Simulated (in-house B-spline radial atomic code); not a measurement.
Orbital energies and mean radii along the 59-electron series, configuration 1s2 2s2 2p6 3s2 3p6 3d10 4s2 4p6 4d10 4f5/2(6) 4f7/2(7). The effective charge is n√(-2ε), a non-relativistic measure. Computed with a radial B-spline atomic code at the basis-set limit: Dirac-Hartree-Fock, jj configuration that fills j = l - 1/2 first, finite nuclei.

For ions that NIST doesn't list, the configuration is carried over from the isoelectronic series.

```
  ion    Z  energy of 4p3/2 (Eh)  mean radius of 4p3/2 (bohr)  energy of 4d5/2 (Eh)  mean radius of 4d5/2 (bohr)  energy of 4f5/2 (Eh)  mean radius of 4f5/2 (bohr)  energy of 4p1/2 (Eh)  mean radius of 4p1/2 (bohr)  effective charge of 4p3/2
Md42+  101               -106.39                      0.30194               -91.947                       0.3033               -77.052                      0.28101               -121.97                       0.2673                     58.349
No43+  102                -110.3                      0.29762               -95.488                      0.29882               -80.338                      0.27631               -126.82                      0.26267                      59.41
Lr44+  103               -114.27                      0.29342               -99.094                      0.29446               -83.689                      0.27178               -131.79                      0.25814                     60.471
Rf45+  104               -118.32                      0.28932               -102.76                      0.29022               -87.104                       0.2674               -136.89                      0.25371                     61.533
Db46+  105               -122.44                      0.28533                -106.5                       0.2861               -90.583                      0.26316               -142.11                      0.24936                     62.595
Sg47+  106               -126.63                      0.28143                -110.3                       0.2821               -94.126                      0.25905               -147.47                      0.24511                     63.657
Bh48+  107               -130.89                      0.27763               -114.16                       0.2782               -97.733                      0.25508               -152.96                      0.24093                     64.719
Hs49+  108                     ?                            ?                     ?                            ?                     ?                            ?                     ?                            ?                          ?
Mt50+  109               -139.64                      0.27031               -122.08                      0.27071               -105.14                      0.24749               -164.37                      0.23282                     66.846
Ds51+  110               -144.12                      0.26677               -126.13                      0.26712               -108.94                      0.24386                -170.3                      0.22888                      67.91
Rg52+  111               -148.67                      0.26332               -130.25                      0.26361               -112.81                      0.24034               -176.38                        0.225                     68.975
Cn53+  112                -153.3                      0.25995               -134.44                       0.2602               -116.73                      0.23692               -182.61                      0.22119                      70.04
Fl55+  114                     ?                            ?                     ?                            ?                     ?                            ?                     ?                            ?                          ?
Mc56+  115                     ?                            ?                     ?                            ?                     ?                            ?                     ?                            ?                          ?
Lv57+  116               -172.54                       0.2472               -151.82                      0.24735               -133.09                      0.22416               -209.25                      0.20654                     74.306
Ts58+  117               -177.54                      0.24418               -156.32                      0.24433               -137.34                      0.22119               -216.37                      0.20301                     75.374
Og59+  118               -182.61                      0.24123               -160.89                      0.24138               -141.66                      0.21829               -223.68                      0.19953                     76.443
```

Question: Fill in the row of Hs49+.

Answer: energy of 4p3/2 (Eh): -135.23; mean radius of 4p3/2 (bohr): 0.27393; energy of 4d5/2 (Eh): -118.09; mean radius of 4d5/2 (bohr): 0.27441; energy of 4f5/2 (Eh): -101.41; mean radius of 4f5/2 (bohr): 0.25122; energy of 4p1/2 (Eh): -158.6; mean radius of 4p1/2 (bohr): 0.23684; effective charge of 4p3/2: 65.783.

Question: Fill in the row of Fl55+.

Answer: energy of 4p3/2 (Eh): -162.77; mean radius of 4p3/2 (bohr): 0.25343; energy of 4d5/2 (Eh): -143; mean radius of 4d5/2 (bohr): 0.25362; energy of 4f5/2 (Eh): -124.79; mean radius of 4f5/2 (bohr): 0.23036; energy of 4p1/2 (Eh): -195.58; mean radius of 4p1/2 (bohr): 0.21375; effective charge of 4p3/2: 72.172.

Question: Fill in the row of Mc56+.

Answer: energy of 4p3/2 (Eh): -167.62; mean radius of 4p3/2 (bohr): 0.25028; energy of 4d5/2 (Eh): -147.38; mean radius of 4d5/2 (bohr): 0.25045; energy of 4f5/2 (Eh): -128.91; mean radius of 4f5/2 (bohr): 0.22722; energy of 4p1/2 (Eh): -202.33; mean radius of 4p1/2 (bohr): 0.21012; effective charge of 4p3/2: 73.239.

Question: How does the screening of 4p3/2 change?

Answer: Z less the effective charge goes from 42.65 at Z = 101 to 41.56 at Z = 118.

Cost: 17 timed runs behind this took 0.51 to 1.1 s of wall time each (median 0.79 s), on one thread (processor not recorded).
